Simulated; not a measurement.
The numbers below are computed, except where a source is named.
Coulomb parameter of the 5f shell of the nobelium ion No+ in the model configuration [Rn] 5f13.5 7s1.5, as a second difference U = [E(n + 0.25) + E(n - 0.25) - 2 E(n)] / (0.25)^2 with all orbitals relaxed. "Bare": the charge of the atom changes with n. "Screened": the 7s shell takes up the change at fixed total charge, which measures U(5f,5f) + U(7s,7s) - 2 U(5f,7s). Code: a radial shooting solver on a logarithmic mesh with Libxc functionals. Model: Dirac Kohn-Sham, PBE, spin-unpolarised, spherical densities, point nucleus; open shells are shared between the two j in proportion to 2j + 1.

| case | configuration | E - E(n) (eV) |
|---|---|---|
| start | [Rn] 5f13.5 7s1.5 | 0.000 |
| bare +0.25 | [Rn] 5f13.75 7s1.5 | -3.469 |
| bare -0.25 | [Rn] 5f13.25 7s1.5 | 4.340 |
| screened +0.25 | [Rn] 5f13.75 7s1.25 | -1.110 |
| screened -0.25 | [Rn] 5f13.25 7s1.75 | 1.401 |

U(bare) = 13.936 eV, U(screened by 7s) = 4.660 eV.

Time and hardware: 5 timed runs behind this needed 0.24 to 0.25 s of wall time each (median 0.25 s), on one thread (processor not recorded).
